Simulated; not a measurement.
Values are calculated unless marked as measured or tabulated.
The bohrium ion Bh4+, configuration [Rn] 5f14 6d3.

Level of theory: scalar-relativistic Kohn-Sham, r2SCAN, spin-polarised, spherical densities, finite nucleus; open shells are filled with parallel spins first (spin-orbit coupling, left out, can overturn this in heavy ions); meta-GGA in the generalised Kohn-Sham scheme; Fermi nuclear charge, rms radius 5.97 fm (estimated from 0.836 A^(1/3) + 0.57 fm) (a radial shooting solver on a logarithmic mesh with Libxc functionals).

Energy parts (hartree):
total: -41481.7710
kinetic: 52911.8503
electron-nucleus: -108613.3732
Hartree: 14843.5221
exchange-correlation: -623.7702

Orbitals (lengths in bohr, moments of r in powers of bohr; <r^-3> diverges for s and p1/2; r(max) is where P^2 peaks):
orbital  occ.  eigenvalue (hartree)      <r>  <r^-3>    r(max)   <1/r>
1s up       1             -6250.299  0.01069       -  0.005937   166.9
1s down     1             -6250.300  0.01069       -  0.005937   166.9
2s up       1             -1247.138  0.04482       -   0.03746   39.44
2s down     1             -1247.132  0.04482       -   0.03746   39.44
2p up       3             -966.7800  0.04411   93310   0.03389   29.47
2p down     3             -966.7753  0.04411   93310   0.03389   29.47
3s up       1             -331.5243   0.1164       -    0.1076   14.23
3s down     1             -331.5240   0.1164       -    0.1076   14.23
3p up       3             -255.9842   0.1246   24110    0.1146   11.51
3p down     3             -255.9837   0.1246   24110    0.1146   11.51
3d up       5             -205.3913   0.1146    2256   0.09472   10.43
3d down     5             -205.3886   0.1146    2256   0.09472   10.43
4s up       1             -93.45942   0.2488       -    0.2385   6.227
4s down     1             -93.45644   0.2488       -    0.2385   6.227
4p up       3             -68.91096   0.2754    6860    0.2629   5.200
4p down     3             -68.90902   0.2754    6859    0.2629   5.200
4d up       5             -49.54440   0.2845   601.7    0.2655   4.666
4d down     5             -49.54149   0.2845   601.7    0.2655   4.666
4f up       7             -30.90433   0.2720   140.3    0.2254   4.312
4f down     7             -30.90126   0.2720   140.3    0.2254   4.312
5s up       1             -24.11982   0.4983       -    0.4802   2.908
5s down     1             -24.10972   0.4983       -    0.4802   2.908
5p up       3             -16.13325   0.5704    1854    0.5435   2.425
5p down     3             -16.12552   0.5705    1852    0.5436   2.424
5d up       5              -9.24208   0.6493   141.4    0.6000   2.061
5d down     5              -9.23621   0.6492   141.3    0.6002   2.060
5f up       7              -2.90155   0.8284   21.59    0.6846   1.577
5f down     7              -2.88441   0.8218   21.81    0.6842   1.586
6s up       1              -5.19543    1.057       -    0.9787   1.277
6s down     1              -5.16200    1.049       -    0.9758   1.288
6p up       3              -3.19683    1.316   325.5     1.189  0.9873
6p down     3              -3.11657    1.298   340.0     1.179   1.004
6d up       3              -1.59475    1.802   15.49     1.562  0.7013
6d down     0              -1.46737    1.793   16.24     1.536  0.7101

The highest occupied level is 6d up at -43.395 eV. The spin density at the nucleus is -154.1 e/bohr^3 (1s 0.0, 2s -10.8, 3s 5.5, 4s 11.2, 5s 0.8, 6s -160.8).

Timing: the run behind this needed 0.29 s on one thread (processor not recorded).
